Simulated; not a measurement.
Consider the redistribution: `F[SiH2][SiH2]S` + `C=C([SiH3])SC` → `CS[SiH2][SiH2]S` + `C=C(F)[SiH3]`.

Computed with an electronic-structure code on PBE0-D4/def2-TZVP structures; ΔE is electronic, products minus reactants. CCSD(T)/CBS adds triple-zeta CCSD(T) − MP2 to the extrapolated MP2 energy (def2 sets, frozen cores). Each species was taken in one conformer, which may not be the lowest.

| species | CCSD/CBS(def2) energy (Eh) |
| --- | --- |
| `F[SiH2][SiH2]S` | -1078.78572 |
| `C=C([SiH3])SC` | -805.75662 |
| `CS[SiH2][SiH2]S` | -1416.58563 |
| `C=C(F)[SiH3]` | -467.91455 |

(1) Work out ΔE.

Largest T1 diagnostic among the species: 0.013.

Answers

(1) ΔE = (-1416.58563) + (-467.91455) − (-1078.78572) − (-805.75662) = 0.04216 Eh = +110.7 kJ/mol. CCSD(T)/CBS gives +108.7 kJ/mol.

From PBE to PBE0 (25 % exact exchange), in def2-TZVPP and without D4, ΔE moves by +5.0 kJ/mol.

Wall-clock times of runs on species here: CCSD(T)/def2-TZVPP single point (4 runs), 56 s to 15 min each. They ran on 2 to 4 threads of various Arm Neoverse and Intel Xeon processors. Shared hosts; development build.
